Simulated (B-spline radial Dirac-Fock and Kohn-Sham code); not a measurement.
The computed values come from a B-spline atomic structure program: a relativistic independent-particle model: LDA orbitals of the hole state, radiative multipoles to third order, Auger rates from the Coulomb interaction with a continuum orbital, Dirac-Fock energies. Free neutral atoms.

Q: Order these holes by fluorescence yield, smallest first.
A. Rh L3 (2p3/2)
B. Bh M4 (3d3/2)
C. Cs M4 (3d3/2)
D. Hg L3 (2p3/2)
E. Rf L3 (2p3/2)

A: C (0.000508), A (0.0485), B (0.0844), D (0.320), E (0.544).
